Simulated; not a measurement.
Series NiX2(PH3)2: PBE-D4/def2-SVP single points on relaxed structures, gas phase. HOMO and LUMO are taken over both spins. Binding counts from free atoms in the multiplicity of their measured ground term, without zero-point energy. Singlets are spin-restricted. Names give formal oxidation states. A dash marks a value that wasn't run or was left out as unsound. The structures are stationary points that may keep the symmetry of their start. Remarks come from the PBE and PBE0 runs and from stability tests at other levels; not every state was tested.

| species | atoms | state | geometry | HOMO (eV) | LUMO (eV) | gap (eV) | binding per atom (eV) | point group (within 0.1 Å) | remarks |
| --- | --- | --- | --- | --- | --- | --- | --- | --- | --- |
| trans-NiCl2(PH3)2 (NiP2H6Cl2) | 11 | triplet | PBE-D4/def2-SVP | -4.78 | -4.50 | 0.28 | – | – | singlet lower at PBE0, near-degenerate levels |
| NiH2(PH3)2 (NiP2H8) | 11 | singlet | PBE-D4/def2-SVP | -3.82 | -0.99 | 2.83 | 2.70 | C2v | – |
| trans-NiH2(PH3)2 (NiP2H8) | 11 | singlet | PBE-D4/def2-SVP | -4.06 | -1.33 | 2.73 | 2.67 | – | – |
| cis-NiCl2(PH3)2 (NiP2H6Cl2) | 11 | singlet | B3LYP-D4/def2-SVP | -4.94 | -3.30 | 1.64 | – | C2v | triplet lower at PBE0 |
| cis-Ni(SCN)2(PH3)2 (C2H6N2NiP2S2) | 15 | singlet | PBE-D4/def2-SVP | -5.57 | -3.92 | 1.65 | 3.79 | C2 | – |

The gap (eV) runs from 0.28 (trans-NiCl2(PH3)2) to 2.83 (NiH2(PH3)2).

Timing: 15 of the runs behind this (inputs of 11 to 15 atoms) took 0.95 to 76 s of wall time each (median 6.5 s), on 2 to 4 threads of various Arm Neoverse and Intel Xeon processors. Among them: PBE-D4/def2-SVP single point (5 runs), 0.95 to 5.5 s each; PBE-D4/def2-SVP relaxation (4 runs), 13 to 76 s each. Each time covers all that its run computed. The hosts were shared, so the times are rough. The program was a development build.
